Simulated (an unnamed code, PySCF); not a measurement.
CH4Cl2FNSi (SMILES CN[Si](F)(Cl)Cl), singlet, geometry from GFN2-xTB, with bond 8-1 at 1.8 times its length. Base run: PySCF with CASSCF(2,2)/STO-3G.

Here is a job for PySCF.
```python
from pyscf import gto, scf, mcscf
import numpy

mol = gto.Mole()
mol.atom = '''
    C    -2.461235    0.368016    0.771589
    N    -1.079151    0.270713    1.197431
    Si    0.270648   -0.025415    0.201024
    F     1.449793   -0.298620    1.262073
    Cl    0.914968    1.492470   -0.947822
    Cl   -0.040385   -1.665536   -0.890171
    H    -3.114508    0.006417    1.565728
    H    -2.724604   -0.748539   -0.813696
    H    -2.742276    1.395564    0.524327
    H    -0.919303    0.732746    2.080397
'''
mol.basis = 'sto-3g'
mol.charge = 0
mol.spin = 0
mol.verbose = 4
mol.build()

mf = scf.RHF(mol)
mf.kernel()
mc = mcscf.CASSCF(mf, 2, 2)
mc.fix_spin_(ss=0.0)
mc.kernel()
occ = numpy.linalg.eigvalsh(mc.fcisolver.make_rdm1(mc.ci, mc.ncas, mc.nelecas))[::-1]
ss = mc.fcisolver.spin_square(mc.ci, mc.ncas, mc.nelecas)[0]
print('natural occupations', occ.round(4), ' <S^2>', round(ss, 4))
```

Programs used: unnamed code, PySCF; a row that names a program was run with it.

The base run was repeated with changes; each row names its change, and settings that it needs were set with it.

```csv
change,ΔE vs base (kcal/mol),natural occupations,<S^2> of the state,outcome
base,0.000,1.72 0.28,0.00,converged
correction = SC-NEVPT2,-90.3,1.72 0.28,0.00,converged
"active space = 6 electrons, 8 orbitals",-12.92,1.99 1.98 1.72 0.28 0.02 0.01 0.00 0.00,0.00,converged
orbitals = fixed (CASCI),26.19,1.85 0.15,0.00,converged
"active space = 8 electrons, 6 orbitals",-,-,-,not converged
"active space = 6 electrons, 5 orbitals",-7.33,2.00 1.99 1.72 0.28 0.02,0.00,converged
solver = newton,0.000,1.72 0.28,0.00,converged
start = MP2 natural orbitals,0.000,1.72 0.28,0.00,converged
"code = unnamed; correction = SC-NEVPT2, all electrons",-90.3,-,-,converged
"active space = 8 electrons, 8 orbitals",-22.39,1.99 1.99 1.97 1.72 0.28 0.03 0.01 0.01,0.00,converged
conv_tol = 1e-5,0.000,1.72 0.28,0.00,converged
```

Active orbitals are taken around the Fermi level unless the row says otherwise; CASSCF can end in different local minima, and two programs can end on different orbitals. State-averaged rows give the lowest state.
